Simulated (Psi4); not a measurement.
Psi4 was given this input:
```
memory 2 GB

molecule mol {
0 2
C     1.497613    0.163540   -0.589092
Se   -0.006418   -0.213598    0.382670
C    -1.331629    0.551674   -0.832546
H     2.429135   -0.147459   -0.151179
H     1.497623    1.058424   -1.187332
H    -1.154876    1.621271   -0.920965
H    -1.230251    0.070228   -1.802124
H    -2.319320    0.368597   -0.419362
}

set {
  basis sto-3g
  reference uks
}

energy('m06-2x')
print_variables()
```

Q: Predict the <S^2> from M06-2X/STO-3G in Psi4 1.11.

A: 0.754

Q: Estimate the dipole moment that M06-2X/STO-3G returns for this input.

A: 1.23 D

Q: Predict the number of basis functions from M06-2X/STO-3G.

A: 33

Q: What total energy does M06-2X/STO-3G give?

A: -2453.0928 Eh

These values belong to the state on which the SCF converged, which isn't shown to be the lowest.
